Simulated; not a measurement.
Q: Valence configurations of Lv I (all share [Rn]). Calculated with a radial shooting solver on a logarithmic mesh with Libxc functionals: Dirac Kohn-Sham, BLYP, spin-unpolarised, spherical densities, finite nucleus; open shells fill j = l - 1/2 first; Fermi nuclear charge, rms radius 6.12 fm (estimated from 0.836 A^(1/3) + 0.57 fm). Order these by energy: 5f13.5 6d10 7s1.5 7p5; 5f14 6d9 7s2 7p5; 5f14 6d10 7s2 7p4; 5f14 6d9.5 7s1.5 7p5; 5f13.5 6d9.5 7s2 7p5; 5f14 6d9 7s1 7p6; 5f12 6d10 7s2 7p6; 5f14 6d10 7p6; 5f14 6d10 7s1.5 7p4.5; 5f14 6d10 7s1 7p5.

A: From the lowest, in eV above it: 5f14 6d10 7s2 7p4 0.000; 5f14 6d10 7s1.5 7p4.5 8.325; 5f14 6d10 7s1 7p5 16.896; 5f14 6d9.5 7s1.5 7p5 18.388; 5f14 6d9 7s2 7p5 20.037; 5f14 6d10 7p6 34.732; 5f14 6d9 7s1 7p6 38.407; 5f13.5 6d10 7s1.5 7p5 67.546; 5f13.5 6d9.5 7s2 7p5 69.434; 5f12 6d10 7s2 7p6 252.27. A standard periodic table (an extrapolation for this element) lists [Rn] 5f14 6d10 7s2 7p4 as the ground configuration; this level of theory agrees among the configurations tried. The energies are those of spherical spin-averaged densities, not of single terms.

Timing: 10 timed runs behind this took 0.27 to 0.28 s of wall time each (median 0.27 s), on one thread of Arm Neoverse N1. The hosts were shared with other jobs, which can slow a run.
